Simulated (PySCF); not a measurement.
PySCF input (CCSD(T)/cc-pVDZ):

```python
from pyscf import gto, scf, mp, cc as ccmod

mol = gto.M(
    atom='''
    O    -0.35430591    1.36020506    0.13305980
    S    -0.23161050   -0.04337790   -0.35678804
    O    -0.87606018   -1.00492282    0.56807944
    O     1.48814623   -0.30474803   -0.07230899
    H     1.64352704    0.28977270    0.67796676
    ''',
    basis='cc-pvdz',
    charge=-1,
    spin=0,
    verbose=4,
)

mf = scf.RHF(mol)
mf.conv_tol = 1e-10
mf.max_cycle = 100
mf.kernel()
mp2 = mp.MP2(mf, frozen=8).run()
cc = ccmod.CCSD(mf, frozen=8)
cc.max_cycle = 100
cc.kernel()
et = cc.ccsd_t()
print(f'E(CCSD(T)) = {cc.e_tot + et:.9f}')
```

Output:

```
PySCF version 2.14.0

[INPUT] verbose = 4
[INPUT] num. atoms = 5
[INPUT] num. electrons = 42
[INPUT] charge = -1
[INPUT] spin (= nelec alpha-beta = 2S) = 0
[INPUT] symmetry False subgroup None
[INPUT] Mole.unit = angstrom
[INPUT] Symbol           X                Y                Z      unit          X                Y                Z       unit  Magmom
[INPUT]  1 O     -0.354305910000   1.360205060000   0.133059800000 AA   -0.669541134215   2.570415036648   0.251446580189 Bohr   0.0
[INPUT]  2 S     -0.231610500000  -0.043377900000  -0.356788040000 AA   -0.437680412574  -0.081972350859  -0.674231680120 Bohr   0.0
[INPUT]  3 O     -0.876060180000  -1.004922820000   0.568079440000 AA   -1.655513808837  -1.899028906126   1.073514558596 Bohr   0.0
[INPUT]  4 O      1.488146230000  -0.304748030000  -0.072308990000 AA    2.812188808004  -0.575890313701  -0.136644187444 Bohr   0.0
[INPUT]  5 H      1.643527040000   0.289772700000   0.677966760000 AA    3.105815983917   0.547591041376   1.281171497959 Bohr   0.0

nuclear repulsion = 181.783420780113
number of shells = 23
number of NR pGTOs = 126
number of NR cGTOs = 65
basis = cc-pvdz
ecp = {}

******** <class 'pyscf.scf.hf.RHF'> ********
method = RHF
initial guess = minao
damping factor = 0
level_shift factor = 0
DIIS = <class 'pyscf.scf.diis.CDIIS'>
diis_start_cycle = 1
diis_space = 8
diis_damp = 0
SCF conv_tol = 1e-10
SCF conv_tol_grad = None
SCF max_cycles = 100
direct_scf = True
direct_scf_tol = 1e-13
Set gradient conv threshold to 1e-05
Initial guess from minao.
init E= -623.247041439961
  HOMO = -0.293631867146847  LUMO = 0.0459109006933724  gap/eV = 9.23943
cycle= 1 E= -622.487239557977  delta_E= 0.76  |g|= 0.931  |ddm|= 2.59
  HOMO = -0.108333574363201  LUMO = 0.385133252651589  gap/eV = 13.42792
cycle= 2 E= -622.584533845812  delta_E= -0.0973  |g|= 0.61  |ddm|= 0.984
  HOMO = -0.14624264370118  LUMO = 0.388798334524848  gap/eV = 14.55921
cycle= 3 E= -622.654238079133  delta_E= -0.0697  |g|= 0.0555  |ddm|= 0.402
  HOMO = -0.150965119325453  LUMO = 0.392983316853599  gap/eV = 14.80159
cycle= 4 E= -622.655165035961  delta_E= -0.000927  |g|= 0.0219  |ddm|= 0.0731
  HOMO = -0.151883315383884  LUMO = 0.39458999486151  gap/eV = 14.87030
cycle= 5 E= -622.655318022457  delta_E= -0.000153  |g|= 0.00749  |ddm|= 0.0297
  HOMO = -0.151755270490561  LUMO = 0.393920745323846  gap/eV = 14.84860
cycle= 6 E= -622.655339107333  delta_E= -2.11e-05  |g|= 0.00191  |ddm|= 0.0108
  HOMO = -0.151854843789375  LUMO = 0.393893135362893  gap/eV = 14.85056
cycle= 7 E= -622.655342392817  delta_E= -3.29e-06  |g|= 0.00048  |ddm|= 0.00599
  HOMO = -0.15181059798269  LUMO = 0.393879928959149  gap/eV = 14.84900
cycle= 8 E= -622.655342593318  delta_E= -2.01e-07  |g|= 0.000146  |ddm|= 0.00147
  HOMO = -0.151814214839453  LUMO = 0.393874851809786  gap/eV = 14.84896
cycle= 9 E= -622.655342604071  delta_E= -1.08e-08  |g|= 7.08e-05  |ddm|= 0.000294
  HOMO = -0.151811187096844  LUMO = 0.393872655610597  gap/eV = 14.84881
cycle= 10 E= -622.655342605974  delta_E= -1.9e-09  |g|= 1.91e-05  |ddm|= 0.000105
  HOMO = -0.151808079551921  LUMO = 0.393872206395424  gap/eV = 14.84872
cycle= 11 E= -622.655342606239  delta_E= -2.65e-10  |g|= 7.14e-06  |ddm|= 4.4e-05
  HOMO = -0.151808919619124  LUMO = 0.393871286908544  gap/eV = 14.84871
cycle= 12 E= -622.655342606293  delta_E= -5.38e-11  |g|= 2.84e-06  |ddm|= 2.27e-05
  HOMO = -0.151808686463959  LUMO = 0.393871332769015  gap/eV = 14.84871
Extra cycle  E= -622.655342606295  delta_E= -2.61e-12  |g|= 1.61e-06  |ddm|= 5.13e-06
converged SCF energy = -622.655342606295

******** <class 'pyscf.mp.mp2.RMP2'> ********
nocc = 13, nmo = 57
frozen orbitals 8
E(RMP2) = -623.357389065969  E_corr = -0.702046459673522
E(SCS-RMP2) = -623.329345477887  E_corr = -0.674002871591909
E_corr(same-spin) = -0.194368707711135
E_corr(oppo-spin) = -0.507677751962387

******** <class 'pyscf.cc.ccsd.CCSD'> ********
CC2 = 0
CCSD nocc = 13, nmo = 57
frozen orbitals 8
max_cycle = 100
direct = 0
conv_tol = 1e-07
conv_tol_normt = 1e-05
diis_space = 6
diis_start_cycle = 0
diis_start_energy_diff = 1e+09
Init t2, MP2 energy = -623.357389033988  E_corr(MP2) -0.702046427692798
Init E_corr(CCSD) = -0.70204642769409
cycle = 1  E_corr(CCSD) = -0.685787554261856  dE = 0.0162588734  norm(t1,t2) = 0.0831181
cycle = 2  E_corr(CCSD) = -0.708607277927636  dE = -0.0228197237  norm(t1,t2) = 0.0275922
cycle = 3  E_corr(CCSD) = -0.70738990023935  dE = 0.00121737769  norm(t1,t2) = 0.0188657
cycle = 4  E_corr(CCSD) = -0.710345891715747  dE = -0.00295599148  norm(t1,t2) = 0.00750674
cycle = 5  E_corr(CCSD) = -0.710550634014974  dE = -0.000204742299  norm(t1,t2) = 0.00219618
cycle = 6  E_corr(CCSD) = -0.710305745302257  dE = 0.000244888713  norm(t1,t2) = 0.000860178
cycle = 7  E_corr(CCSD) = -0.710273395752196  dE = 3.23495501e-05  norm(t1,t2) = 0.000237986
cycle = 8  E_corr(CCSD) = -0.71029514853054  dE = -2.17527783e-05  norm(t1,t2) = 9.17104e-05
cycle = 9  E_corr(CCSD) = -0.710294981356751  dE = 1.67173789e-07  norm(t1,t2) = 4.60151e-05
cycle = 10  E_corr(CCSD) = -0.710294494668778  dE = 4.86687973e-07  norm(t1,t2) = 1.73212e-05
cycle = 11  E_corr(CCSD) = -0.710294367124194  dE = 1.27544584e-07  norm(t1,t2) = 6.19571e-06
cycle = 12  E_corr(CCSD) = -0.710293869604574  dE = 4.97519621e-07  norm(t1,t2) = 2.39206e-06
cycle = 13  E_corr(CCSD) = -0.710293757309259  dE = 1.12295315e-07  norm(t1,t2) = 1.01293e-06
cycle = 14  E_corr(CCSD) = -0.71029372865202  dE = 2.86572388e-08  norm(t1,t2) = 4.05622e-07
CCSD converged
E(CCSD) = -623.3656363349475  E_corr = -0.7102937286520199
CCSD(T) correction = -0.0208676653332108
E(CCSD(T)) = -623.386504000
```
